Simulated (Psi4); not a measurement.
Here is a job for Psi4.
```
memory 2 GB

molecule mol {
0 1
  C    -0.000000   -0.000000    0.000000
  C    -0.024285   -0.007976    1.293233
  C     0.024285    0.007976   -1.293233
  H    -0.022800    0.905211    1.866297
  H    -0.047072   -0.928159    1.854534
  H     0.951478   -0.000770   -1.843280
  H    -0.881606    0.023718   -1.877551
}

set basis def2-svp
set reference rhf

energy('cepa(1)')
print_variables()
```

**Question.** Predict the number of basis functions from CEPA(1)/def2-SVP run with Psi4.

**Answer.** 62

**Question.** What total energy does CEPA(1)/def2-SVP give?

**Answer.** -116.2161 Eh

**Question.** What nuclear repulsion energy does CEPA(1)/def2-SVP give?

**Answer.** 59.7032 Eh

**Question.** What is the computed MP2 correlation energy (CEPA(1)/def2-SVP)?

**Answer.** -0.3990 Eh
